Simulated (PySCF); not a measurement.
Isomers of CH7B2N. All species are isolated molecules in the gas phase. One relaxed conformer stands for each flexible species; it need not be the lowest. Strings in code marks are SMILES.

The brightest of the four lowest singlets (TDA) from two functionals at the same geometries (B3LYP-D3(BJ)/def2-TZVP), both in PySCF: PBE-D3(BJ)/def2-TZVP and ωB97X-D3(BJ)/def2-TZVP. Excitations are Tamm–Dancoff values on a coarser integration grid. The basis has no diffuse functions, so Rydberg states are missing or too high.

```tsv
species	PBE-D3(BJ)/def2-TZVP (eV)	ωB97X-D3(BJ)/def2-TZVP (eV)
`N(B)BC` (B–N–B–C torsion 180°)	6.97	7.65
`N(B)(B)C`	6.02	6.86
`BCBN`	5.24	7.85
```

Over these rows, drawn at random from the members with no instability flagged (it was tested for open shells, ions and some series alone), PBE minus ωB97X-D3(BJ) runs from -2.61 eV to -0.68 eV. The brightest state need not be the same excitation with both functionals: for `BCBN` it is the lowest singlet with PBE but the fourth with ωB97X-D3(BJ), so that difference is not the shift of one state.
